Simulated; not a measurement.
Reactions of CH3ClSZn (`C[S][Zn][Cl]`).

Calculated with an electronic-structure code (gas phase, PBE0-D4/def2-TZVP geometries, no zero-point term in ΔE). CCSD(T)/CBS adds triple-zeta CCSD(T) − MP2 to the extrapolated MP2 energy (def2 sets, frozen cores). This one scheme is used for every species. DFT in def2-TZVPP. For Br, Se outer-core shells are correlated without core-valence functions, which leaves a few kJ/mol of doubt a bond. Scalar relativity is left out up to krypton. Each species was taken in one conformer, which may not be the lowest.

```csv
reaction,CCSD(T)/CBS(def2) (kcal/mol)
`C[S][Zn][Cl]` + `CNC` → `C[N](C)[Zn][Cl]` + CH₃SH,19.3
`C[S][Zn][Cl]` + H₂S → `C[S][Zn][SH]` + HCl,9.1
`C[S][Zn][Cl]` + `CB(O)Br` → `COB(C)Br` + `[SH][Zn][Cl]`,6.6
`C[S][Zn][Cl]` + `CCO` → `CC[O][Zn][Cl]` + CH₃SH,13.2
`C[S][Zn][Cl]` + `C[SeH]` → `C[Se]C` + `[SH][Zn][Cl]`,?
```

**Question.** Fill in the missing values. (An estimate is asked.)

**Answer.** The program gave: `C[S][Zn][Cl]` + `C[SeH]` → `C[Se]C` + `[SH][Zn][Cl]`: -6.4 kcal/mol.

Largest T1 diagnostic: 0.015, for `CC[O][Zn][Cl]`.

Wall-clock times of runs on species here: PBE0-D4/def2-TZVP vibrational analysis (14 runs), 1.5 s to 5.1 min each. They ran on 2 to 8 threads of various Arm Neoverse and Intel Xeon processors (where recorded). Some shared hosts; development build.
